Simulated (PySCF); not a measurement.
Stepwise substitution at one centre (C Br-H). All species are isolated molecules in the gas phase. Strings in code marks are SMILES.

Method: PySCF with PBE-D3(BJ)/def2-TZVP // ωB97X-D3(BJ)/def2-TZVP. All candidates: neutral, multiplicity 1. Excitations are Tamm–Dancoff values on a coarser integration grid. The basis has no diffuse functions, so Rydberg states are missing or too high.

| Quantity | Result |
|---|---|
| S1 excitation (TDA) | 3.73 eV |
| HOMO–LUMO gap | 3.60 eV |
| HOMO | -6.93 eV |

**Question.** Say which member has these values.
A) `BrC(Br)Br`
B) `BrC(Br)(Br)Br`
C) `BrCBr`

**Answer.** B, `BrC(Br)(Br)Br`. The others give `BrC(Br)Br`: 4.31 eV, 4.14 eV, -6.80 eV; `BrCBr`: 5.25 eV, 4.99 eV, -6.87 eV
